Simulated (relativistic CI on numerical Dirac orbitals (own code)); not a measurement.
Forbidden transitions in Db LXXIX

Computed by Dirac-Coulomb-Breit CI, separate exchange-only KLI orbitals for each configuration, a model potential for QED, unscaled Slater integrals (own radial code, finite nucleus).

CI space (outside the closed core [Ne]): 3s2 3p6 3d9, 3s2 3p5 3d10, 3s 3p6 3d10, 3s2 3p6 3d8 4s, 3s2 3p6 3d8 4p, 3s2 3p6 3d8 4d, 3s2 3p4 3d10 4s, 3s2 3p5 3d9 4s, 3s2 3p6 3d8 4f, 3s2 3p4 3d10 4p, 3s2 3p6 3d7 4s2, 3s2 3p5 3d9 4p, 3s2 3p4 3d10 4d, 3s2 3p6 3d7 4s 4p, 3s 3p5 3d10 4s, 3s2 3p5 3d9 4d. Levels of other configurations are missing.

```
λ vac (Å)                   Lower                        Upper  Type   A (s⁻¹)  log gf
   2.5294  3s2 3p6 3d9 2D_5/2 [1]   3s2 3p6 3d8 4d 2D_5/2 [97]    E2  1.78e+11   -2.99
   2.5403  3s2 3p6 3d9 2D_3/2 [2]  3s2 3p6 3d8 4d 2P_3/2 [175]    E2  1.95e+11   -3.12
   2.5409  3s2 3p6 3d9 2D_3/2 [2]  3s2 3p6 3d8 4d 2F_7/2 [172]    E2  2.33e+11   -2.74
   2.5422  3s2 3p6 3d9 2D_5/2 [1]   3s2 3p6 3d8 4d 2P_3/2 [96]    E2  4.45e+11   -2.76
   2.5426  3s2 3p6 3d9 2D_3/2 [2]  3s2 3p6 3d8 4d 2D_5/2 [170]    E2  3.50e+11   -2.69
   2.5467  3s2 3p6 3d9 2D_5/2 [1]   3s2 3p6 3d8 4d 2F_7/2 [93]    E2  1.90e+11   -2.83
   2.5483  3s2 3p6 3d9 2D_3/2 [2]  3s2 3p6 3d8 4d 4D_7/2 [166]    E2  1.03e+11   -3.10
   2.5492  3s2 3p6 3d9 2D_5/2 [1]   3s2 3p6 3d8 4d 2D_5/2 [92]    E2  2.07e+11   -2.92
   2.5515  3s2 3p6 3d9 2D_5/2 [1]   3s2 3p6 3d8 4d 4F_9/2 [91]    E2  3.24e+11   -2.50
   2.5525  3s2 3p6 3d9 2D_3/2 [2]  3s2 3p6 3d8 4d 2D_3/2 [163]    E2  1.95e+11   -3.12
   2.5557  3s2 3p6 3d9 2D_5/2 [1]   3s2 3p6 3d8 4d 2P_3/2 [85]    E2  1.98e+11   -3.11
   2.6108  3s2 3p6 3d9 2D_5/2 [1]   3s2 3p5 3d9 4p 2P_3/2 [65]    E2  3.21e+11   -2.88
   2.6186  3s2 3p6 3d9 2D_5/2 [1]   3s2 3p6 3d8 4d 4P_1/2 [62]    E2  3.18e+11   -3.18
   2.6218  3s2 3p6 3d9 2D_5/2 [1]   3s2 3p5 3d9 4p 4D_7/2 [61]    E2  2.42e+11   -2.70
   2.6272  3s2 3p6 3d9 2D_5/2 [1]   3s2 3p6 3d8 4d 2F_5/2 [59]    E2  3.96e+11   -2.61
   2.6309  3s2 3p6 3d9 2D_5/2 [1]   3s2 3p5 3d9 4p 2G_9/2 [57]    E2  3.87e+11   -2.40
   3.1205  3s2 3p6 3d9 2D_5/2 [1]   3s2 3p6 3d8 4s 2G_9/2 [20]    E2  7.04e+10   -2.99
   3.1282  3s2 3p6 3d9 2D_3/2 [2]   3s2 3p6 3d8 4s 2F_5/2 [33]    E2  1.16e+11   -2.99
   3.4231  3s2 3p6 3d9 2D_3/2 [2]   3s2 3p6 3d8 4s 2G_7/2 [21]    E2  8.51e+10   -2.92
   3.4399  3s2 3p6 3d9 2D_5/2 [1]    3s2 3p6 3d8 4s 2F_7/2 [7]    E2  1.44e+11   -2.69
```

Terms are leading LS components. Brackets give the number of a level in order of energy, since labels repeat. The list gives strong lines, with weight on those to low levels, among the lowest 200 of 694 levels, so that lines to higher ones, which can be the strongest, are missing. Levels whose partners in the same complex of configurations lie outside the list can be far off, and so can their lines. Rates are taken at the computed energies, electric ones in the length gauge.

At this charge energies of transitions that change n are usually good to better than 1 %, and those within a shell (Δn = 0) to a few per cent.

LS names give the leading component of a level, which can be under half, so a name can repeat, a term be missing and a line seem to break the LS rules.

Time and hardware: the calculation behind this needed 0.78 s of wall time on one thread (processor not recorded).
